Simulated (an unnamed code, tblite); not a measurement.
Removing and adding an electron: Al(SMe2)H3 (C2H9AlS). Total charge 0; singlet. Geometry: r2SCAN-D4/def2-SVP. The unnamed code, gas phase; energy differences of separate SCF runs; the oxidised species was run as a doublet alone; the reduced species was run as a doublet alone.

```xyz
13

Al   -0.920   -0.706    1.678
S     0.296    0.898    0.249
C    -0.771    0.897   -1.218
C     1.659   -0.151   -0.326
H    -1.042   -0.135   -1.487
H    -0.258    1.402   -2.049
H    -1.678    1.456   -0.950
H     1.274   -1.133   -0.637
H     2.187    0.349   -1.151
H     2.342   -0.276    0.525
H    -2.242    0.155    1.957
H     0.169   -0.885    2.838
H    -1.017   -1.870    0.570
```

The xTB rows come from tblite. Correlated methods freeze 12 core orbitals. HOMO above LUMO, or a gap near zero within one spin, warns that the state may not be the lowest or that an electron is smeared out.

Task: Estimate orbital energies and vertical ionisation energies and electron affinities at: GFN1-xTB; GFN2-xTB; HF/def2-TZVP; PBE-D4/def2-TZVPD; r2SCAN-D4/def2-TZVP; r2SCAN-D4/def2-TZVPD; PBE0-D4/def2-TZVP; PBE0-D4/def2-TZVPD; MP2/def2-TZVP; CCSD/def2-TZVP; CCSD(T)/def2-TZVP.

Result: 
| level | −HOMO (eV) | vertical IE (eV) | −LUMO (eV) | vertical EA (eV) | HOMO–LUMO gap (eV) | IE − EA (eV) | remarks |
| --- | --- | --- | --- | --- | --- | --- | --- |
| GFN1-xTB | 11.35 | 14.33 | 6.38 | 3.14 | 4.97 | 11.19 | – |
| GFN2-xTB | 10.58 | 13.37 | 6.43 | 3.58 | 4.14 | 9.79 | – |
| HF/def2-TZVP | – | 9.33 | – | – | – | – | – |
| PBE-D4/def2-TZVPD | 6.35 | – | 1.16 | -0.48 | 5.19 | – | HOMO above zero (-1 doublet) |
| r2SCAN-D4/def2-TZVP | 6.63 | 9.44 | 0.75 | – | 5.88 | – | gap within one spin near zero (+1 doublet) |
| r2SCAN-D4/def2-TZVPD | 6.64 | – | 0.83 | -0.66 | 5.81 | – | HOMO above zero (-1 doublet) |
| PBE0-D4/def2-TZVP | 7.58 | 9.68 | 0.03 | – | 7.55 | – | – |
| PBE0-D4/def2-TZVPD | 7.58 | – | 0.26 | -0.60 | 7.32 | – | HOMO above zero (-1 doublet) |
| MP2/def2-TZVP | – | 9.98 | – | – | – | – | – |
| CCSD/def2-TZVP | – | 10.02 | – | – | – | – | – |
| CCSD(T)/def2-TZVP | – | 10.00 | – | – | – | – | – |

Run but left out: PBE-D4/def2-TZVP (charge +1 doublet: an occupied level 0.03 eV above an empty one).   A HOMO above zero means that the electron is unbound at that level or that self-interaction error raises the level; the energy of removing that electron tells which. Raw xTB energy differences between charge states are shifted by several eV; the methods need an empirical correction for them. A negative affinity means that the extra electron isn't bound; its size then hangs on the basis.

Wall time of the runs with 13 atoms in the input: PBE0-D4/def2-TZVP single point in the unnamed code (2 runs), 2.3 to 6 s each on 4 threads; PBE-D4/def2-TZVPD single point in the unnamed code (2 runs), 2.7 to 7.5 s each on 4 threads; r2SCAN-D4/def2-TZVP single point in the unnamed code (2 runs), 4 to 8.5 s each on 4 threads; PBE0-D4/def2-TZVPD single point in the unnamed code (2 runs), 3.6 to 20 s each on 4 threads; r2SCAN-D4/def2-TZVPD single point in the unnamed code (2 runs), 5.5 to 27 s each on 4 threads; CCSD(T)/def2-TZVP single point in the unnamed code (2 runs), 35 s to 10 min each on 4 threads. They ran on Arm Neoverse V1. The hosts were shared with other jobs. The unnamed code was a development build.
